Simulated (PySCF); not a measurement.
The aim was a calculation of C₄H₁₄GeN₂ (SMILES C[N](C)[Ge]([CH3])([CH3])[NH2]), singlet, at a GFN2-xTB geometry with CASSCF(8,6)/STO-3G run with PySCF.

PySCF was given this input:
```python
from pyscf import gto, scf, mcscf
import numpy

mol = gto.Mole()
mol.atom = '''
    C     1.878759   -0.392576    1.456295
    N     1.330300    0.095595    0.212150
    C     2.195984   -0.213879   -0.904089
    Ge   -0.497917    0.073247   -0.063764
    C    -1.298215   -1.682107   -0.583362
    C    -1.341791    0.824399    1.585028
    N    -0.662516    1.139355   -1.547267
    H     1.202243   -0.151688    2.273435
    H     2.047369   -1.478623    1.448074
    H     2.840978    0.093097    1.647103
    H     2.394633   -1.290314   -0.995938
    H     1.727738    0.136822   -1.820529
    H     3.155593    0.296471   -0.776664
    H    -1.122613   -2.430036    0.183948
    H    -2.369463   -1.585826   -0.726588
    H    -0.857162   -2.028014   -1.512958
    H    -0.786897    1.689253    1.935837
    H    -1.380696    0.091162    2.383007
    H    -2.359699    1.135530    1.367528
    H    -0.236099    2.051289   -1.457746
    H    -1.605481    1.267311   -1.885469
'''
mol.basis = 'sto-3g'
mol.charge = 0
mol.spin = 0
mol.verbose = 4
mol.build()

mf = scf.RHF(mol)
mf.kernel()
mc = mcscf.CASSCF(mf, 63, 8)
mc.fix_spin_(ss=0.0)
mc.kernel()
occ = numpy.linalg.eigvalsh(mc.fcisolver.make_rdm1(mc.ci, mc.ncas, mc.nelecas))[::-1]
ss = mc.fcisolver.spin_square(mc.ci, mc.ncas, mc.nelecas)[0]
print('natural occupations', occ.round(4), ' <S^2>', round(ss, 4))
```

It wrote (shortened):

```

******** <class 'pyscf.scf.hf.RHF'> ********
method = RHF
initial guess = minao
damping factor = 0
level_shift factor = 0
DIIS = <class 'pyscf.scf.diis.CDIIS'>
diis_start_cycle = 1
diis_space = 8
diis_damp = 0
SCF conv_tol = 1e-09
SCF conv_tol_grad = None
SCF max_cycles = 50
direct_scf = True
direct_scf_tol = 1e-13
Set gradient conv threshold to 3.16228e-05
Initial guess from minao.
init E= -2315.16900428577
  HOMO = -0.340319749137168  LUMO = 0.0131564827760923  gap/eV = 9.61858
cycle= 1 E= -2316.92988451026  delta_E= -1.76  |g|= 0.627  |ddm|= 5.29
  HOMO = -0.142752057767629  LUMO = 0.501167592298244  gap/eV = 17.52195
cycle= 2 E= -2317.07516299511  delta_E= -0.145  |g|= 0.13  |ddm|=  1.1
  HOMO = -0.257817774925633  LUMO = 0.428922163577515  gap/eV = 18.68715
cycle= 3 E= -2317.08116691635  delta_E= -0.006  |g|= 0.0359  |ddm|= 0.237
  HOMO = -0.250143437387656  LUMO = 0.423609332710551  gap/eV = 18.33375
cycle= 4 E= -2317.08171945193  delta_E= -0.000553  |g|= 0.00806  |ddm|= 0.0652
  HOMO = -0.253025781864879  LUMO = 0.424920338624542  gap/eV = 18.44785
cycle= 5 E= -2317.08176755015  delta_E= -4.81e-05  |g|= 0.00197  |ddm|= 0.0265
  HOMO = -0.252678588652425  LUMO = 0.42509423528447  gap/eV = 18.44314
cycle= 6 E= -2317.08177064352  delta_E= -3.09e-06  |g|= 0.000624  |ddm|= 0.00644
  HOMO = -0.252828480805857  LUMO = 0.425022080721185  gap/eV = 18.44525
cycle= 7 E= -2317.08177102659  delta_E= -3.83e-07  |g|= 0.000104  |ddm|= 0.00289
  HOMO = -0.252816360218885  LUMO = 0.425022572093183  gap/eV = 18.44494
cycle= 8 E= -2317.08177103623  delta_E= -9.64e-09  |g|= 3.1e-05  |ddm|= 0.000391
  HOMO = -0.252818616530038  LUMO = 0.425017045175488  gap/eV = 18.44485
cycle= 9 E= -2317.08177103697  delta_E= -7.41e-10  |g|= 7.72e-06  |ddm|= 0.000104
  HOMO = -0.25281769762238  LUMO = 0.425018002527853  gap/eV = 18.44485
Extra cycle  E= -2317.08177103701  delta_E= -3.37e-11  |g|= 3.27e-06  |ddm|= 1.81e-05
converged SCF energy = -2317.08177103701
Traceback (most recent call last):
  File "input.py", line 38, in <module>
  File "site-packages/pyscf/mcscf/mc1step.py", line 870, in kernel
  File "site-packages/pyscf/mcscf/casci.py", line 878, in check_sanity
AssertionError
```

Task: Why isn't this the intended calculation, and what should change?

Result: The active space reaches past the basis. The run stops with an error: `AssertionError`. Mend: 6 orbitals.
```diff
 mf.kernel()
-mc = mcscf.CASSCF(mf, 63, 8)
+mc = mcscf.CASSCF(mf, 6, 8)
 mc.fix_spin_(ss=0.0)
```
The mended run converges to -2317.10890 Eh.
